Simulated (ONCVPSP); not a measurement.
**Plane-wave convergence, ONCV potential for Fr (Z = 87)**

- Element: francium (Fr)
- Generator: ONCVPSP 4.0.1
- Type: optimised norm-conserving Vanderbilt (ONCV)
- Functional: PBE
- Relativity: scalar-relativistic
- Frozen core: [Xe] 4f14 5d10
- Valence charge: 9
- Reference configuration: 6s2 6p6 7s1
- Partial waves: 6s+7s: rc 3.25 bohr, ncon 4, nbas 8, qcut 3.8 1/bohr, 2 projectors; 6p: rc 2.70 bohr, ncon 3, nbas 7, qcut 4.5 1/bohr, 1 projector; d scattering state at 0.38 Ha: rc 3.05 bohr, ncon 4, nbas 8, qcut 3.5 1/bohr, 3 projectors, debl 1.9 Ha; f scattering state at 0.2 Ha: rc 2.80 bohr, ncon 4, nbas 8, qcut 4 1/bohr, 3 projectors, debl 2.2 Ha
- Local potential: polynomial inside 2.25 bohr (lpopt 5, dvloc0 0 Ha)
- Core correction: none

Question: For each optimised wave give the share of its norm inside rc, the residual kinetic energy above qcut (Ha) and the cutoffs (Ha) for errors of 10, 1, 0.1 and 0.01 mHa per electron.

Answer:

```tsv
wave	norm inside rc	residual KE	10 mHa	1 mHa	0.1 mHa	0.01 mHa
6s	0.983	7.0e-07	1.5	3.6	5.1	6.3
7s	0.096	2.4e-06	1.2	3.4	5.2	6.7
6p	0.753	2.8e-06	2.5	6.2	8.0	9.3
d projector 1	0.255	1.6e-05	2.1	3.1	4.0	8.6
d projector 2	0.169	5.6e-04	4.0	5.3	14.7	30.6
d projector 3	0.153	1.9e-02	7.2	10.4	22.6	33.9
f projector 1	0.190	2.1e-03	6.5	11.0	31.9	38.0
f projector 2	0.222	2.3e-01	32.4	43.1	51.9	71.1
f projector 3	0.181	1.1e+00	18.4	30.5	44.7	66.6
```

The occupied waves need 6.2 Ha and 8.0 Ha for 1 and 0.1 mHa. The cutoffs count occupied waves only; projector 2 of the f channel, the hardest unoccupied one, needs 43 Ha at the loose tolerance. Note: no bound ghost flagged; GHOST(+) flagged for s at 53.4 eV.

Timing: the ONCVPSP run behind this needed 8.2 s (wall time) on one thread (processor not recorded).
